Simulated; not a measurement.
The thorium ion Th12+, 78 electrons, occupied as [Xe] 4f14 5d10.

Calculated with a radial shooting solver on a logarithmic mesh with Libxc functionals: scalar-relativistic Kohn-Sham, SCAN, spin-polarised, spherical densities, finite nucleus; meta-GGA in the generalised Kohn-Sham scheme; Fermi nuclear charge, rms radius 5.7848 fm.

Energy parts (eV):
total: -718426.12
kinetic: 836662.30
electron-nucleus: -1797575.28
Hartree: 254714.06
exchange-correlation: -12227.20

Orbitals (lengths in bohr, moments of r in powers of bohr; <r^-3> diverges for s and p1/2):
| orbital | occ. | eigenvalue (eV) | <r^-3> |
|---|---|---|---|
| 1s | 2 | -110206.0 | - |
| 2s | 2 | -20612.26 | - |
| 2p | 6 | -17283.89 | 43310 |
| 3s | 2 | -5309.860 | - |
| 3p | 6 | -4376.219 | 10420 |
| 3d | 10 | -3534.174 | 1178 |
| 4s | 2 | -1469.989 | - |
| 4p | 6 | -1163.303 | 2708 |
| 4d | 10 | -843.1154 | 278.5 |
| 4f | 14 | -501.6769 | 61.38 |
| 5s | 2 | -453.4725 | - |
| 5p | 6 | -359.2430 | 627.1 |
| 5d | 10 | -254.7567 | 55.05 |

The highest occupied level is 5d at -254.76 eV. For comparison, the ionisation energy in NIST's Atomic Spectra Database is 262 eV (theoretical). In exact Kohn-Sham theory the highest level is minus the ionisation energy, but local and semilocal functionals leave it too shallow, through self-interaction and a potential that decays too fast; potentials with the right tail come closer. The density falls to 0.001 e/bohr^3 at r = 2.13 bohr. The electron density at the nucleus is 5.723e+06 e/bohr^3 (large components only).

Beside tabulated values, note that scalar-relativistic runs lack spin-orbit coupling.

Cost: the run behind this took 0.32 s of wall time on one thread (processor not recorded).
